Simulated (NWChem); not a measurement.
```tsv
	SMILES	formula	geometry optimised at
A	N(BOC)=C=O	C2H4BNO2	PBE0/def2-SVP
B	O=C1C[SiH2]C1	C3H6OSi	B3LYP/6-31G* (spherical d)
C	C=C(F)[SiH2]N	C2H6FNSi	B3LYP/6-31G* (spherical d)
D	C/N=C\[SiH2]F	C2H6FNSi	B3LYP/6-31G* (spherical d)
```

### Question
Rank by dipole moment, lowest first, as NWChem gives it at LDA (Slater exchange, VWN5)/def2-SVP. Flexible species stand in one conformer each, which need not be the lowest.

### Answer
C (1.35 D), D (1.88 D), B (2.60 D), A (3.14 D)
